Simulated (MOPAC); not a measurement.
MOPAC input (PM7):

```
PM7 FORCE THERMO(298,298) PRECISE LET UHF MS=0.5 GEO-OK AUX(PRECISION=9) THREADS=1
CF2I

C    -1.32104107 1    0.00241459 1   -0.05338909 1
F    -1.93027856 1   -0.31870464 1    1.05062991 1
F    -1.84698524 1   -0.68202378 1   -1.02706539 1
I     0.79318659 1    0.17278872 1    0.00158494 1
```

From the last part of the output:

```
     I    4   1.876051   0.578753   0.578761   2.622112

          HEAT OF FORMATION =     -53.694563 KCALS/MOLE

          ZERO POINT ENERGY       6.467 KCAL/MOL

           NORMAL COORDINATE ANALYSIS (Total motion = 1 Angstrom)

   Root No.       1         2         3         4         5         6

                 1 A"      1 A'      2 A'      3 A'      4 A'      2 A"

                 254.6     284.7     447.0     590.6    1395.9    1551.1

           1   -0.2165    0.0871    0.1264   -0.1601    0.2961    0.4569
           2    0.1561    0.1208    0.1753   -0.2220    0.4106   -0.3294
           3    0.0000    0.0358    0.4770    0.3962   -0.0307   -0.0000
           4   -0.2190    0.0912    0.1273   -0.2017   -0.2443   -0.2183
           5   -0.1931    0.2994   -0.1587    0.1228   -0.0083    0.0007
           6    0.1823   -0.1889   -0.1113   -0.0309    0.0012   -0.0007
           7    0.1140    0.2553   -0.1908    0.1802    0.0692   -0.0696
           8    0.2688    0.1811    0.0706   -0.1526   -0.2344    0.2069
           9   -0.1823   -0.1889   -0.1113   -0.0309    0.0012    0.0007
          10    0.0362   -0.0601   -0.0025    0.0184   -0.0018   -0.0001
          11   -0.0261   -0.0834   -0.0034    0.0255   -0.0025    0.0001
          12   -0.0000    0.0532   -0.0118   -0.0282    0.0025    0.0000

           MASS-WEIGHTED COORDINATE ANALYSIS (NORMAL COORDINATES)

   Root No.       1         2         3         4         5         6

                 1 A"      1 A'      2 A'      3 A'      4 A'      2 A"

                 254.6     284.7     447.0     590.6    1395.9    1551.1

           1   -0.3168    0.1136    0.1893   -0.2441    0.4432    0.6678
           2    0.2284    0.1575    0.2625   -0.3385    0.6146   -0.4815
           3    0.0000    0.0467    0.7143    0.6041   -0.0459   -0.0000
           4   -0.4031    0.1496    0.2397   -0.3868   -0.4598   -0.4013
           5   -0.3553    0.4912   -0.2989    0.2354   -0.0157    0.0013
           6    0.3354   -0.3098   -0.2095   -0.0593    0.0022   -0.0013
           7    0.2098    0.4188   -0.3593    0.3455    0.1304   -0.1280
           8    0.4947    0.2971    0.1330   -0.2926   -0.4412    0.3804
           9   -0.3354   -0.3098   -0.2095   -0.0593    0.0022    0.0013
          10    0.1722   -0.2549   -0.0119    0.0911   -0.0089   -0.0006
          11   -0.1242   -0.3535   -0.0166    0.1263   -0.0123    0.0005
          12   -0.0000    0.2254   -0.0576   -0.1399    0.0124    0.0000

          DESCRIPTION OF VIBRATIONS

 VIBRATION          1    1A"         ATOM PAIR     ENERGY CONTRIBUTION    RADIAL
 FREQUENCY           254.56         F 2 -- F 3         +24.5% (211.8%)      0.0%
 TRANSITION DIPOLE   0.5181         C 1 -- I 4         +21.2% (197.0%)      0.0%
 TRAVEL (Ang.)       0.1995         C 1 -- F 2         +13.9% (159.4%)      1.6%
 REDUCED MASS        6.6530         C 1 -- F 3         +13.9% (159.4%)      1.6%
 EFFECTIVE MASS     23.5992         F 3 -- I 4         +13.3% (155.9%)     97.9%
 FORCE CONSTANT      0.2540         F 2 -- I 4         +13.3% (155.9%)     97.9%

 VIBRATION          2    1A'         ATOM PAIR     ENERGY CONTRIBUTION    RADIAL
 FREQUENCY           284.73         F 2 -- F 3         +28.3% (110.0%)    100.0%
 TRANSITION DIPOLE   0.4625         C 1 -- I 4         +18.1% ( 87.9%)     86.4%
 TRAVEL (Ang.)       0.1388         F 2 -- I 4         +15.8% ( 82.1%)     75.3%
 REDUCED MASS       12.2893         F 3 -- I 4         +15.8% ( 82.1%)     75.3%
 EFFECTIVE MASS     37.7298         C 1 -- F 3         +11.1% ( 68.8%)      0.5%
 FORCE CONSTANT      0.5870         C 1 -- F 2         +11.1% ( 68.8%)      0.5%

 VIBRATION          3    2A'         ATOM PAIR     ENERGY CONTRIBUTION    RADIAL
 FREQUENCY           447.02         C 1 -- I 4         +23.7% ( 99.2%)      5.4%
 TRANSITION DIPOLE   1.2121         C 1 -- F 3         +22.0% ( 95.4%)      0.2%
 TRAVEL (Ang.)       0.1596         C 1 -- F 2         +22.0% ( 95.4%)      0.2%
 REDUCED MASS        5.9246         F 2 -- F 3         +18.0% ( 86.3%)    100.0%
 EFFECTIVE MASS     15.1659
 FORCE CONSTANT      0.6975

 VIBRATION          4    3A'         ATOM PAIR     ENERGY CONTRIBUTION    RADIAL
 FREQUENCY           590.62         C 1 -- I 4         +23.4% (103.6%)     93.3%
 TRANSITION DIPOLE   1.8169         F 2 -- F 3         +19.8% ( 95.3%)    100.0%
 TRAVEL (Ang.)       0.1456         C 1 -- F 2         +19.6% ( 94.9%)      2.6%
 REDUCED MASS        5.3869         C 1 -- F 3         +19.6% ( 94.9%)      2.6%
 EFFECTIVE MASS     18.0261
 FORCE CONSTANT      1.1071

 VIBRATION          5    4A'         ATOM PAIR     ENERGY CONTRIBUTION    RADIAL
 FREQUENCY          1395.92         C 1 -- F 2         +32.0% ( 81.9%)     67.1%
 TRANSITION DIPOLE   4.4713         C 1 -- F 3         +32.0% ( 81.9%)     67.1%
 TRAVEL (Ang.)       0.0921         C 1 -- I 4         +17.2% ( 60.0%)     70.1%
 REDUCED MASS        5.6910         F 2 -- F 3          +9.8% ( 45.4%)    100.0%
 EFFECTIVE MASS     14.8155
 FORCE CONSTANT      6.5336

 VIBRATION          6    2A"         ATOM PAIR     ENERGY CONTRIBUTION    RADIAL
 FREQUENCY          1551.07         C 1 -- F 2         +34.1% ( 85.8%)     83.1%
 TRANSITION DIPOLE   4.0787         C 1 -- F 3         +34.1% ( 85.8%)     83.1%
 TRAVEL (Ang.)       0.0818         C 1 -- I 4         +21.4% ( 68.0%)      0.0%
 REDUCED MASS        6.5049         F 2 -- F 3          +4.9% ( 32.6%)      0.0%
 EFFECTIVE MASS     14.0900
 FORCE CONSTANT      9.2205

      SYMMETRY NUMBER FOR POINT-GROUP Cs  =  1

          SYSTEM IS A GROUND STATE

 CF2I

          MOLECULE IS NOT LINEAR

          THERE ARE  6 GENUINE VIBRATIONS IN THIS SYSTEM
          THIS THERMODYNAMICS CALCULATION IS LIMITED TO
          MOLECULES WHICH HAVE NO INTERNAL ROTATIONS

                    CALCULATED THERMODYNAMIC PROPERTIES
                                          *
   TEMP. (K)   PARTITION FUNCTION   H.O.F.    ENTHALPY  HEAT CAPACITY ENTROPY
                                   KCAL/MOL   CAL/MOLE    CAL/K/MOL  CAL/K/MOL

 298.00  VIB.     0.2274D+01                   854.2572     6.0442     4.4995
         ROT.     0.1353D+06                   888.2803     2.9808    26.4600
         INT.     0.3077D+06                  1742.5375     9.0250    30.9595
         TRA.     0.2275D+28                  1480.4672     4.9680    41.4163
         TOT.                      -53.695    3223.0047    13.9930    72.3757

   *: NOTE: HEATS OF FORMATION ARE RELATIVE TO THE
            ELEMENTS IN THEIR STANDARD STATE AT 298K
              (=  Standard Enthalpy of Formation).

            Hvib:  Zero-point energy is not included.
                   frequencies of less than zero cm-1 are not included.
            Hrot = (3/2)RT
            Htra = (3/2)RT + pV = (5/2)RT

            Heat capacity is Cp, not Cv

          For more information, see: HTTP://OpenMOPAC.net/Manual/thermochemistry.html

           FORCE CONSTANT IN CARTESIAN COORDINATES (Millidynes/A)

    ATOM   CHEMICAL       X               Y               Z
   NUMBER   SYMBOL  FORCE CONSTANT  FORCE CONSTANT  FORCE CONSTANT

      1       C       10.552578        9.575233        1.653993
      2       F        9.800498        0.730543        0.278701
      3       F        1.756755        8.774286        0.278701
      4       I        0.769625        1.277125        0.875417

 **********************
 *                    *
 * JOB ENDED NORMALLY *
 *                    *
 **********************
```
